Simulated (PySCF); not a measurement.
Spinor energies of Fr⁺ (francium, charge +1)

Start: [Rn]. Calculated with PySCF 2.14 in dyall-v3z with one added diffuse shell each of s, p, d, f type (35s31p20d13f, 319 functions): generalised Hartree-Fock with the X2C-1e Hamiltonian and a Gaussian nucleus; spin-orbit coupling (SO) screened by Boettger's factors.

```csv
spinor shell,electrons,"ε, screened SO (eV)",weight of nominal j (screened SO),"rms radius, screened SO (bohr)"
1s1/2,2,-101688.6,1.000,0.0166
2s1/2,2,-18769.7,1.000,0.0672
2p1/2,2,-18041.8,1.000,0.0565
2p3/2,4,-15128.0,1.000,0.0655
3s1/2,2,-4712.2,1.000,0.171
3p1/2,2,-4383.0,1.000,0.163
3p3/2,4,-3713.1,1.000,0.181
3d3/2,4,-3186.1,1.000,0.158
3d5/2,6,-3046.4,1.000,0.162
4s1/2,2,-1186.6,1.000,0.372
4p1/2,2,-1039.7,1.000,0.373
4p3/2,4,-867.86,1.000,0.409
4d3/2,4,-630.35,1.000,0.412
4d5/2,6,-597.53,1.000,0.423
4f5/2,6,-284.47,1.000,0.428
4f7/2,8,-276.56,1.000,0.433
5s1/2,2,-255.06,1.000,0.800
5p1/2,2,-198.75,1.000,0.843
5p3/2,4,-161.91,1.000,0.925
5d3/2,4,-77.270,1.000,1.08
5d5/2,6,-71.858,1.000,1.12
6s1/2,2,-41.712,1.000,1.91
6p1/2,2,-25.680,1.000,2.18
6p3/2,4,-20.372,1.000,2.47
```

```json
{"quantity": "E (hartree)", "screened SO": "-24295.48004"}
{"quantity": "M_J", "screened SO": "0"}
{"quantity": "⟨J²⟩", "screened SO": "0.000"}
{"quantity": "⟨L²⟩", "screened SO": "0.335"}
{"quantity": "⟨S²⟩", "screened SO": "0.335"}
```

Breit and QED terms are absent; they matter most for the inner s and p1/2 levels.

Densities and radii are taken from the X2C orbitals without a picture-change correction, which distorts them close to the nucleus.

Run time: the PySCF run behind this took 68 s (wall time) on 8 threads of Intel Xeon Platinum 8175M. The host was shared with other jobs, which can slow a run. Work shared with other runs, such as the integrals, isn't counted.
